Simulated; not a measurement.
All-electron atom: neutral tennessine in [Rn] 5f14 6d10 7s2 7p5 (a chosen configuration; the ground configuration is not known).

All-electron calculation, Dirac Kohn-Sham, BLYP, spin-unpolarised, spherical densities, finite nucleus; open shells are shared between the two j in proportion to 2j + 1; Fermi nuclear charge, rms radius 6.13 fm (estimated from 0.836 A^(1/3) + 0.57 fm). Program: a radial shooting solver on a logarithmic mesh with Libxc functionals.

Energy parts (eV):
total: -1456588.65
kinetic: 2198758.72
electron-nucleus: -4143612.65
Hartree: 509301.90
exchange-correlation: -21036.63

Orbitals (lengths in bohr, moments of r in powers of bohr; r(max) is where P^2 peaks):
orbital,occ.,eigenvalue (eV),<1/r>,<r^2>,<r>,r(max)
1s1/2,2,-216215.0,209.5,0.0001198,0.008990,0.004635
2s1/2,2,-44944.00,57.21,0.001683,0.03680,0.03164
2p1/2,2,-44037.92,58.87,0.001050,0.02800,0.01977
2p3/2,4,-30008.72,30.32,0.002197,0.04237,0.03280
3s1/2,2,-12177.84,19.72,0.01127,0.09839,0.09198
3p1/2,2,-11684.82,20.01,0.009705,0.09028,0.08293
3p3/2,4,-8265.887,12.43,0.01569,0.1159,0.1080
3d3/2,4,-7444.897,12.33,0.01141,0.09850,0.08126
3d5/2,6,-6897.038,11.33,0.01290,0.1053,0.08720
4s1/2,2,-3565.866,8.309,0.05069,0.2113,0.2042
4p1/2,2,-3312.711,8.305,0.04864,0.2060,0.1978
4p3/2,4,-2324.008,5.746,0.07236,0.2522,0.2432
4d3/2,4,-1920.397,5.579,0.06810,0.2431,0.2292
4d5/2,6,-1769.346,5.217,0.07464,0.2549,0.2404
4f5/2,6,-1241.640,5.011,0.06290,0.2337,0.1952
4f7/2,8,-1196.552,4.877,0.06573,0.2392,0.1999
5s1/2,2,-974.4782,3.843,0.1929,0.4150,0.4047
5p1/2,2,-856.7871,3.764,0.1976,0.4190,0.4061
5p3/2,4,-564.1807,2.774,0.2887,0.5071,0.4896
5d3/2,4,-390.2708,2.577,0.3190,0.5307,0.5022
5d5/2,6,-350.3381,2.428,0.3493,0.5556,0.5246
5f5/2,6,-142.1347,2.092,0.4438,0.6201,0.5516
5f7/2,8,-132.9860,2.037,0.4646,0.6345,0.5632
6s1/2,2,-202.7919,1.750,0.7575,0.8250,0.7867
6p1/2,2,-157.1337,1.650,0.8399,0.8673,0.8167
6p3/2,4,-88.7445,1.230,1.305,1.081,1.003
6d3/2,4,-33.8510,0.9992,1.943,1.309,1.149
6d5/2,6,-27.6021,0.9298,2.215,1.396,1.213
7s1/2,2,-23.7592,0.6981,3.984,1.886,1.686
7p1/2,1.66667,-12.3470,0.5901,5.536,2.209,1.892
7p3/2,3.33333,-4.6645,0.3984,11.56,3.169,2.579

The highest occupied level is 7p3/2 at -4.664 eV. The density falls to 0.001 e/bohr^3 at r = 4.93 bohr. Summed over all electrons, <r^2> = 99.26 bohr^2, which gives a Langevin (diamagnetic) susceptibility term of -78.6 x 10^-6 cm^3/mol. The electron density at the nucleus is 5.553e+07 e/bohr^3.

The calculation behind this took 0.3 s (wall time) on one thread (processor not recorded).
